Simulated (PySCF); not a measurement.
An unknown is described by computed data only.

Formula: C7H18AlN.

- Rotational structure: rotational constants A, B, C: 1.450, 1.206, 1.068 GHz [PBE0-D3(BJ)/def2-SVP]
- Dipole: 4.10 D [CAM-B3LYP/def2-SVPD]
- Polarisability: 116.6 au [CAM-B3LYP/def2-SVPD]
- UV, first state: lowest singlet excitation: 6.20 eV (200 nm, f = 0.024) [TDDFT CAM-B3LYP/def2-SVPD]
- UV, strongest line: among the 15 lowest singlet transitions: S2 at 6.43 eV (193 nm, f = 0.068) [TDDFT CAM-B3LYP/def2-SVPD]
- XPS: C1s 288.7 (×2), C1s 288.7, C1s 290.4, C1s 291.5, C1s 291.9 (×2), N1s 406.0, Al1s 1564.4 eV [ΔSCF SCAN, pcX-2 on the ionised atom, pcseg-1 elsewhere, spin-free X2C]
- 13C NMR: chemical shifts (computed TMS as zero) by class: 65.6 (1 C), 46.1 (2 C), 26.8 (1 C), 4.3 (1 C), -11.4 (2 C) ppm [GIAO B3LYP/pcSseg-1 (pcSseg-2 on Al)]

Electronic properties: PySCF, gas phase, density fitting. Levels stand in brackets. The structure is a single PBE0-D3(BJ)/def2-SVP conformer in the gas phase; no vibrational or solvent corrections. NMR classes are plain means over equivalent atoms (diastereotopic ones count apart unless rotation or inversion swaps them), as if these changed places fast.

Question: What is the compound? Reason from the data.

Answer: 7 carbons fall into 5 classes; from least to most shielded: carbon bonded to C, N and 2 H (65.6 ppm), carbon bonded to N and 3 H (46.1 ppm, 2 C, up to 4.5 ppm apart in this geometry), carbon bonded to 2 C and 2 H (26.8 ppm), carbon bonded to Al, C and 2 H (4.3 ppm), carbon bonded to Al and 3 H (-11.4 ppm, 2 C, up to 2.1 ppm apart in this geometry). The core levels belong to: C1s 288.7 eV, carbon bonded to Al and 3 H; C1s 288.7 eV, carbon bonded to Al, C and 2 H; C1s 290.4 eV, carbon bonded to 2 C and 2 H; C1s 291.5 eV, carbon bonded to C, N and 2 H; C1s 291.9 eV, carbon bonded to N and 3 H; N1s 406.0 eV, nitrogen bonded to Al and 3 C; Al1s 1564.4 eV, aluminium bonded to 3 C and N. One atom of each topological class was ionised and stands for its class. The optimised geometry has point group C1 and is an asymmetric top. Structure: AlMe2(dmp) (`C[N]1(C)CC[CH2][Al]<-1([CH3])[CH3]`). The assignments are read from this structure; whether some other isomer fits the data as well wasn't checked.

Run times: 4 timed runs behind this (inputs of 27 atoms) took 65 s to 4.8 min of wall time each, on one thread of Arm Neoverse V1. Among them: B3LYP/pcSseg-1 Al:pcSseg-2 NMR shielding, 65 s; TDDFT CAM-B3LYP/def2-SVPD, 3.6 min; PBE0-D3(BJ)/def2-SVP geometry optimisation, 4.8 min. Each time covers all that its run computed. The hosts were shared with other jobs.
